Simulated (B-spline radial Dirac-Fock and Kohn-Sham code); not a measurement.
# The Mn-like isoelectronic sequence (25 electrons), Z = 81 to 93

Model: Dirac-Fock (average of configuration) total-energy differences with a finite nucleus, the Breit interaction including its frequency dependence, and self-energy and vacuum-polarisation corrections. Program: a B-spline atomic structure program. Binding energies in eV, tabulated ground configurations ([Ar] 3d7 throughout). Correlation and solid-state effects are left out.

```csv
ion,2s,2p3/2,3p1/2,outermost level,NIST ionisation energy
Tl⁵⁶⁺,18894.2,16203.4,6672.5,5716.8 (3d),5674 ± 5
Pb⁵⁷⁺,19510.2,16682.9,6905.4,5907.6 (3d),5862 ± 6
Bi⁵⁸⁺,20140.0,17169.7,7143.3,6101.5 (3d),6054 ± 6
Po⁵⁹⁺,20783.7,17663.9,7386.4,6298.6 (3d),6248 ± 7
At⁶⁰⁺,21442.1,18165.3,7634.7,6498.9 (3d),6445 ± 10
Rn⁶¹⁺,?,?,?,?,?
Fr⁶²⁺,22802.3,19190.2,8147.4,6909.1 (3d),6849 ± 15
Ra⁶³⁺,23505.5,19713.7,8412.0,7119.0 (3d),7056 ± 19
Ac⁶⁴⁺,24225.0,20244.5,8682.3,7332.1 (3d),7265 ± 24
Th⁶⁵⁺,24959.6,20782.8,8958.3,7548.4 (3d),7480 ± 30
Pa⁶⁶⁺,25712.1,21328.5,9240.3,7767.9 (3d),7690 ± 40
U⁶⁷⁺,26479.8,21881.6,9528.3,7990.6 (3d),7910 ± 40
Np⁶⁸⁺,27267.2,22442.1,9822.4,8216.5 (3d),8130 ± 50
```

Task: Fill in the row of Rn⁶¹⁺.

Result: 2s 22114.4, 2p3/2 18674.1, 3p1/2 7888.3, outermost 6702.4 (3d), NIST 6646 ± 12 eV.

NIST's values are for the lowest levels; a dash marks a value that is missing or belongs to another shell. Their kind here: theoretical. Where a p, d or f shell is open in either ion the computed value averages over both j values and all terms, while the table refers to the lowest levels; that difference holds spin-orbit splitting (largest in heavy or highly charged ions), term energies where several electrons share open shells, and correlation, and it can reach 10 % or more.
